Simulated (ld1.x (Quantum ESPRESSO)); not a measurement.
How hard is this Po (Z = 84) TM potential?

```
Element                 : Po (Z = 84)
Generator               : ld1.x (Quantum ESPRESSO) 7.5
Type                    : norm-conserving Troullier–Martins (Kleinman–Bylander form)
Functional              : LDA (PZ)
Relativity              : scalar-relativistic
Frozen core             : [Xe] 4f14
Valence charge          : 16
Reference configuration : 5d10 6s2 6p3.75 (charge +0.25)
Partial waves           : 6p (bound): rc 2.45 bohr; 5d (bound): rc 1.00 bohr; 6s (bound): rc 1.35 bohr
Local potential         : the s channel
Core correction         : none
```

The pseudo-atom Hamiltonian at the reference potential is diagonalised in spherical Bessel functions j_l(qr) that vanish at 20 bohr, with q² up to the cutoff. All-electron valence levels (Ry): 6p -0.5565, 5d -2.5977, 6s -1.4052.

How do the lowest levels (Ry) of each channel move with the cutoff, and are there ghosts?

| cutoff (Ry) | p #1 | p #2 | d #1 | s #1 | f #1 | f #2 | Σ f·Δε (mRy) |
| --- | --- | --- | --- | --- | --- | --- | --- |
| 8 | -0.5330 | -0.0226 | -0.4066 | -1.1763 | 0.0740 | 0.1865 | 22457.9 |
| 15 | -0.5557 | -0.0250 | -1.0107 | -1.2294 | 0.0740 | 0.1865 | 16225.0 |
| 21 | -0.5558 | -0.0250 | -1.6842 | -1.2559 | 0.0740 | 0.1865 | 9436.8 |
| 35 | -0.5565 | -0.0251 | -2.4605 | -1.3582 | 0.0740 | 0.1864 | 1466.7 |
| 50 | -0.5565 | -0.0251 | -2.5924 | -1.3895 | 0.0740 | 0.1864 | 85.2 |
| 60 | -0.5565 | -0.0251 | -2.5955 | -1.3899 | 0.0740 | 0.1864 | 52.5 |
| 90 | -0.5565 | -0.0251 | -2.5959 | -1.3924 | 0.0740 | 0.1864 | 44.4 |
| 120 | -0.5565 | -0.0251 | -2.5961 | -1.4016 | 0.0740 | 0.1864 | 23.3 |
| 180 | -0.5565 | -0.0251 | -2.5975 | -1.4042 | 0.0740 | 0.1864 | 4.1 |
| 230 | -0.5565 | -0.0251 | -2.5976 | -1.4049 | 0.0740 | 0.1864 | 2.0 |
| 350 | -0.5565 | -0.0251 | -2.5977 | -1.4051 | 0.0740 | 0.1864 | 0.3 |
| 400 | -0.5565 | -0.0251 | -2.5977 | -1.4052 | 0.0740 | 0.1864 | 0.0 |

Result: no extra level below or beside the all-electron valence levels (p, d, s, f tested); 10 mRy is reached at 160 Ry and 1 mRy at 260 Ry.

Time and hardware: the calculation behind this took 4.7 s on one thread (processor not recorded).
